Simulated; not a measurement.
The numbers below are computed, except where a source is named.
Task: All-electron atom: Db8+ in [Rn] 5f10.5 6f0.5 (fractional occupations, a model configuration). Code: a radial shooting solver on a logarithmic mesh with Libxc functionals. Model: Dirac Kohn-Sham, LDA (Slater exchange, Perdew-Wang correlation), spin-unpolarised, spherical densities, finite nucleus; open shells are shared between the two j in proportion to 2j + 1; Fermi nuclear charge, rms radius 5.96 fm (estimated from 0.836 A^(1/3) + 0.57 fm). Some entries of the table are withheld. Estimate them.

orbital,occ.,eigenvalue (eV),r(max) (bohr)
1s1/2,2,-161091.8,0.006225
2s1/2,2,-31847.03,0.03913
2p1/2,2,(1),0.02655
2p3/2,4,(2),0.03735
3s1/2,2,-8465.066,0.1116
3p1/2,2,-8029.279,(3)
3p3/2,4,-6228.042,(4)
3d3/2,4,-5541.274,0.09369
3d5/2,6,-5209.489,0.09904
4s1/2,2,-2415.194,0.2471
4p1/2,2,-2207.474,0.2417
4p3/2,4,-1707.386,0.2811
4d3/2,4,-1380.544,0.2672
4d5/2,6,-1294.599,0.2778
4f5/2,6,-863.9341,0.2292
4f7/2,8,-839.3612,0.2337
5s1/2,2,-677.6847,0.4969
5p1/2,2,-588.3668,0.5041
5p3/2,4,-451.1426,0.5801
5d3/2,4,-319.8773,0.6062
5d5/2,6,-299.5297,0.6288
6s1/2,2,-200.0694,0.9998
6p1/2,2,-169.0871,1.056
5f5/2,4.5,-148.2215,0.7000
5f7/2,6,-144.3381,0.7132
6p3/2,4,-139.7592,1.228
6d3/2,0,-100.1759,1.427
6d5/2,0,-96.6988,1.481
7s1/2,0,-87.1045,2.006
6f5/2,0.214286,-59.4485,2.050
6f7/2,0.285714,-58.8972,2.079

Result: 
(1) 2p1/2 eigenvalue (eV): -30935.44
(2) 2p3/2 eigenvalue (eV): -23372.48
(3) 3p1/2 r(max) (bohr): 0.1022
(4) 3p3/2 r(max) (bohr): 0.1233

The run behind this took 0.21 s of wall time on one thread (processor not recorded).
